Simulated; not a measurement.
Species: neutral lutetium. Configuration: [Xe] 4f14 5d1 6s2.

Method: Dirac Kohn-Sham, BLYP, spin-unpolarised, spherical densities, finite nucleus; open shells fill j = l - 1/2 first; Fermi nuclear charge, rms radius 5.37 fm; computed with a radial shooting solver on a logarithmic mesh with Libxc functionals.

Energy parts (hartree):
part                       energy
total                 -14580.1173
kinetic                16247.7241
electron-nucleus      -36253.3737
Hartree                 5728.5483
exchange-correlation    -303.0161

Orbitals (lengths in bohr, moments of r in powers of bohr; <r^-3> diverges for s and p1/2):
| orbital | occ. | eigenvalue (hartree) | <r^-3> | <r^4> | <r> |
|---|---|---|---|---|---|
| 1s1/2 | 2 | -2320.719 | - | 7.075e-07 | 0.01932 |
| 2s1/2 | 2 | -394.8083 | - | 0.0001076 | 0.08124 |
| 2p1/2 | 2 | -376.9114 | - | 0.00006531 | 0.06740 |
| 2p3/2 | 4 | -335.8313 | 14150 | 0.00009200 | 0.07501 |
| 3s1/2 | 2 | -89.45069 | - | 0.004026 | 0.2122 |
| 3p1/2 | 2 | -81.51690 | - | 0.003580 | 0.2020 |
| 3p3/2 | 4 | -72.75565 | 3144 | 0.004618 | 0.2162 |
| 3d3/2 | 4 | -59.25877 | 539.8 | 0.003187 | 0.1898 |
| 3d5/2 | 6 | -57.34570 | 465.6 | 0.003445 | 0.1942 |
| 4s1/2 | 2 | -17.78740 | - | 0.09708 | 0.4779 |
| 4p1/2 | 2 | -14.55488 | - | 0.1077 | 0.4849 |
| 4p3/2 | 4 | -12.55974 | 715.9 | 0.1397 | 0.5177 |
| 4d3/2 | 4 | -7.23921 | 106.2 | 0.1888 | 0.5409 |
| 4d5/2 | 6 | -6.87499 | 89.72 | 0.2055 | 0.5524 |
| 5s1/2 | 2 | -2.22408 | - | 3.606 | 1.173 |
| 5p1/2 | 2 | -1.33124 | - | 6.211 | 1.318 |
| 5p3/2 | 4 | -1.07855 | 88.27 | 8.832 | 1.434 |
| 4f5/2 | 6 | -0.36892 | 14.30 | 1.473 | 0.7170 |
| 4f7/2 | 8 | -0.31297 | 13.58 | 1.709 | 0.7337 |
| 6s1/2 | 2 | -0.16467 | - | 379.6 | 3.648 |
| 5d3/2 | 1 | -0.06404 | 3.569 | 285.2 | 2.858 |
| 5d5/2 | 0 | -0.05262 | 2.756 | 385.4 | 3.049 |
| 6p1/2 | 0 | -0.05215 | - | 1813 | 5.187 |
| 6p3/2 | 0 | -0.04072 | 3.932 | 2764 | 5.743 |

The highest occupied level is 5d3/2 at -1.742 eV. For comparison, the ionisation energy in NIST's Atomic Spectra Database is 5.426 eV (measured). In exact Kohn-Sham theory the highest level is minus the ionisation energy, but local and semilocal functionals leave it too shallow, through self-interaction and a potential that decays too fast; potentials with the right tail come closer.

Beside tabulated values, note that spin-unpolarised runs miss the spin-polarisation part of the exchange energy of open shells.

Cost: the run behind this took 0.28 s of wall time on one thread (processor not recorded).
